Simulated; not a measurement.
The first iterations of a band of CH₆ClFN₂Si (12 atoms, charge 0, multiplicity 1).

All numbers below come from RKS PBE-D4/def2-SVP.

* movable images: 9
* climbing image: yes
* spring: 5.0 eV/Å²
* optimiser: quadratic models (default)
* start path: through a guess of the saddle point
* force threshold: 0.05 eV/Å
* iteration limit: 49
* end points: relaxed

Image 0:

```xyz
12
Properties=species:S:1:pos:R:3
N -0.593 -1.645 -0.431
C -0.652 -0.683 0.593
F -1.769 0.238 0.466
Si 0.876 0.460 0.507
N 0.653 1.255 -1.017
Cl 0.864 1.698 2.202
H -1.402 -2.276 -0.461
H -0.434 -1.226 -1.355
H -0.791 -1.176 1.579
H 2.199 -0.239 0.501
H 1.392 1.848 -1.402
H -0.266 1.692 -1.147
```

Image 10:

```xyz
12
Properties=species:S:1:pos:R:3
N -1.419 -0.826 -0.363
C -0.169 -1.073 0.247
F -0.248 -1.733 1.514
Si 0.748 0.583 0.502
N 1.159 1.179 -1.066
Cl -0.619 1.775 1.588
H -2.002 -0.197 0.205
H -1.947 -1.680 -0.577
H 0.434 -1.743 -0.407
H 1.986 0.485 1.333
H 1.737 2.016 -1.167
H 0.418 1.158 -1.774
```

| iteration | highest image above the first end (eV) | largest band force component (eV/Å) |
| --- | --- | --- |
| 1 | 18.342 | 59.826 |
| 2 | 7.803 | 15.299 |
| 3 | 2.598 | 4.303 |
| 4 | 1.395 | 2.388 |
| 5 | 0.810 | 1.701 |

**Question.** Does the band converge within its limit, and where does its top end?

**Answer.** The run converged. It ended after 17 iterations with the highest image 0.465 eV above the first end. A vibrational analysis at the climbing image gives one clearly imaginary mode, 254i cm⁻¹: a first-order saddle point.

Time of the run: 6.9 min on 2 threads of Arm Neoverse V1, with other jobs on the host, peak memory 0.18 GiB.
